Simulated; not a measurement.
All numbers were calculated with an electronic-structure code.

C₂H₈O₂Si (`CO[SiH2]OC`) at its PBE0-D4/def2-TZVP geometry, where that method's forces vanish. Charge 0, multiplicity 1.

| atom | x (Å) | y (Å) | z (Å) |
| --- | --- | --- | --- |
| C1 | -1.279 | 0.969 | 1.411 |
| O2 | -1.361 | 0.121 | 0.288 |
| Si3 | -0.431 | 0.300 | -1.047 |
| O4 | 1.159 | 0.019 | -0.779 |
| C5 | 1.679 | -1.247 | -0.441 |
| H6 | -1.247 | 2.025 | 1.120 |
| H7 | -2.164 | 0.807 | 2.029 |
| H8 | -0.389 | 0.748 | 2.010 |
| H9 | -0.975 | -0.687 | -2.010 |
| H10 | -0.482 | 1.701 | -1.529 |
| H11 | 2.761 | -1.222 | -0.579 |
| H12 | 1.265 | -2.037 | -1.078 |
| H13 | 1.465 | -1.496 | 0.603 |

Task: For each bond, give half the difference of the two atoms' forces along it (eV/Å; positive pushes the atoms apart) under PBE-D4, r2SCAN-D4, B3LYP-D4, ωB97M-V in def2-TZVPP. (Estimate.)

Result: The calculation gave: 
```csv
bond,length (Å),PBE-D4,r2SCAN-D4,B3LYP-D4,ωB97M-V
C1–O2,1.410,0.24,0.32,0.30,0.27
C1–H6,1.096,0.08,-0.06,-0.08,-0.10
C1–H7,1.091,0.08,-0.06,-0.12,-0.11
C1–H8,1.095,0.08,-0.06,-0.09,-0.11
O2–Si3,1.636,0.23,-0.03,0.05,0.04
Si3–O4,1.636,0.23,-0.03,0.05,0.04
Si3–H9,1.483,-0.02,-0.04,-0.13,-0.16
Si3–H10,1.483,-0.02,-0.04,-0.13,-0.16
O4–C5,1.410,0.24,0.32,0.30,0.27
C5–H11,1.091,0.08,-0.06,-0.12,-0.11
C5–H12,1.096,0.08,-0.06,-0.08,-0.10
C5–H13,1.095,0.08,-0.06,-0.09,-0.11
```

B3LYP here is the variant with VWN-RPA as its local correlation; programs differ in this.

Wall-clock times of runs on this molecule (13 atoms): PBE-D4/def2-TZVPP single point, 2.9 s; PBE0-D4/def2-TZVPP single point, 3.3 s; B3LYP-D4/def2-TZVPP single point, 5.5 s; B97M-V/def2-TZVPP single point, 8.5 s; PBE0-D4/def2-TZVP relaxation, 53 s; PBE0-D4/def2-TZVP vibrational analysis, 3.4 min. They ran on 4 threads of Intel Xeon Platinum 8259CL. The hosts were shared, so the times are rough. The program was a development build.
